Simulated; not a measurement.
All-electron atom: the lawrencium ion Lr+ in [Rn] 5f14 7s2. Calculated with a radial shooting solver on a logarithmic mesh with Libxc functionals: Dirac Kohn-Sham, PBE, spin-unpolarised, spherical densities, finite nucleus; Fermi nuclear charge, rms radius 5.95 fm (estimated from 0.836 A^(1/3) + 0.57 fm).

Normalised radial functions P(r) = r R(r) (large component), r in bohr:

r           6s1/2    5f5/2    7s1/2
0.001729   0.1300   0.0000   0.0424
0.002362   0.1452   0.0000   0.0474
0.003253   0.1556   0.0000   0.0508
0.004444   0.1555   0.0000   0.0507
0.00612    0.1376   0.0001   0.0449
0.00836    0.0951   0.0002   0.0310
0.01151    0.0205   0.0006   0.0067
0.01573   -0.0780   0.0017  -0.0255
0.02166   -0.1801   0.0048  -0.0588
0.02959   -0.2285   0.0131  -0.0745
0.04043   -0.1621   0.0336  -0.0528
0.05567    0.0461   0.0818   0.0152
0.07606    0.2728   0.1756   0.0891
0.1047     0.2741   0.3324   0.0890
0.1431    -0.0749   0.5103  -0.0254
0.1971    -0.4282   0.5926  -0.1395
0.2692    -0.1914   0.4018  -0.0587
0.3707     0.4703  -0.1277   0.1564
0.5065     0.5199  -0.7440   0.1562
0.6975    -0.3372  -1.0895  -0.1377
0.9529    -1.0577  -1.0047  -0.3129
1.312     -0.9783  -0.6822  -0.0880
1.793     -0.4908  -0.3684   0.3409
2.449     -0.1402  -0.1583   0.6251
3.373     -0.0199  -0.0508   0.5951
4.608     -0.0013  -0.0116   0.3501
6.345     0.0000  -0.0015   0.1198
8.669     0.0000  -0.0001   0.0217

6s1/2: eigenvalue -78.103 eV, 5 radial nodes at r = 0.0124, 0.0525, 0.136, 0.296, 0.627 bohr, <r> = 1.18 bohr, 90 % of the charge inside 1.67 bohr. 5f5/2: eigenvalue -20.945 eV, 1 radial node at r = 0.347 bohr, <r> = 0.975 bohr, 90 % of the charge inside 1.55 bohr. 7s1/2: eigenvalue -11.442 eV, 6 radial nodes at r = 0.0123, 0.0525, 0.135, 0.294, 0.611, 1.40 bohr, <r> = 3.19 bohr, 90 % of the charge inside 4.62 bohr.

Time and hardware: the run behind this took 0.31 s on one thread (processor not recorded).
